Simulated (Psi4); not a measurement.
Psi4 was given this input:
```
memory 2 GB

molecule {
0 3
  F    -0.57610000   -0.63500000   -1.04370000
  C    -0.07440000   -0.00180000    0.00350000
  F    -0.57130000    1.22370000    0.02310000
  F    -0.47540000   -0.62840000    1.09700000
  Cl    1.69720000    0.04150000   -0.08000000
}

set basis 6-311+g(2d,p)
set reference uhf

energy('scf')
print_variables()
```

What does this run give for the total energy, number of basis functions?


The total energy is -795.5577 Eh and the number of basis functions is 143.

The energy is that of a triplet, an excited state of chlorotrifluoromethane, whose ground state is a closed-shell singlet. The SCF solution isn't shown to be the lowest triplet.
